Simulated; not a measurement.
A made-up structure of C$_{2}$H$_{5}$OSi (charge +1), closed shell:

```
atom    x (Å)    y (Å)    z (Å)
  C1   0.0670   1.6183  -1.2643
 Si2  -0.0528   0.6968   0.3426
  C3  -0.0892  -1.9131   1.6060
  O4  -0.0290  -0.9206   0.6295
  H5   0.2047   0.9029  -2.0751
  H6   0.9119   2.3074  -1.2141
  H7  -0.8510   2.1905  -1.4109
  H8   0.8023  -2.4586   1.7828
  H9  -0.9624  -2.5138   1.6183
```

It is relaxed with PBE-D4/def2-SVP and then PBE0-D4/def2-TZVP. Atoms count as bonded within 1.22 times the sum of their covalent radii (H–H: 0.88 Å). The end point is not checked to be a true minimum.

Q: Does its bonding change? (A judgement: the text doesn't fix the answer.)

A: Computed: No: no bond forms or breaks.

Where it ends: The first stage lowers the energy by 1.53 eV in 28 steps. It ends as C₂H₅OSi ([CH2][O][Si][CH3]), total charge +1:
| atom | x (Å) | y (Å) | z (Å) |
| --- | --- | --- | --- |
| C1 | 0.1285 | 1.3486 | -1.0394 |
| Si2 | 0.3631 | 1.1748 | 0.7940 |
| C3 | -0.1880 | -1.7333 | 1.1388 |
| O4 | 0.0050 | -0.5603 | 0.8225 |
| H5 | 0.8141 | 0.6994 | -1.5962 |
| H6 | 0.3190 | 2.3863 | -1.3243 |
| H7 | -0.8952 | 1.0877 | -1.3334 |
| H8 | 0.6499 | -2.4347 | 1.1423 |
| H9 | -1.1951 | -2.0585 | 1.4105 |

Labels in which every atom is bracketed show which atoms are joined, not bond orders.

For scale, one of the runs: PBE0-D4/def2-TZVP relaxation, 160 basis functions, launched by `dft run in.yaml --threads 2 --pin off --events-out ev --progress --plain --max-ram 4352MiB`. Hardware: 2 CPU threads of an Arm Neoverse V1, shared host. Wall time about 45 s.
